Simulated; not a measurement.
Mulliken charges of `N#C[O][InH][F]` from PBE/def2-TZVPP (PBE0-D4/def2-TZVP geometry).

```tsv
atom	x (Å)	y (Å)	z (Å)	charge (e)
N1	0.863	-2.347	-1.070	-0.075
C2	0.416	-1.611	-0.295	-0.038
O3	-0.079	-0.841	0.584	-0.357
In4	-0.378	1.156	0.411	0.882
F5	0.231	1.666	-1.336	-0.391
H6	-1.051	1.977	1.706	-0.021
```

Task: By hand: the dipole of these point charges (1 e Å = 4.8032 D).

Result: Σ q r = (-0.454, 0.864, 0.732) e Å, of length 1.220 e Å = 5.86 D.

Task: How does the dipole of the full density compare? (Best estimate.)

Result: The calculation gave: (-0.567, 1.085, 0.912) e Å, 7.33 D; the point charges give 0.80 times that, at 0° from its direction.

Point charges leave out the atoms' own dipoles, such as those of lone pairs, and Mulliken's split depends on the basis, so the two needn't agree.

Wall-clock times of runs on this molecule (6 atoms): PBE0-D4/def2-TZVPP single point, 3.5 s; PBE0-D4/def2-TZVP vibrational analysis, 2.2 min. They ran on 2 threads of Arm Neoverse V1. The hosts were shared, and the program was a development build.
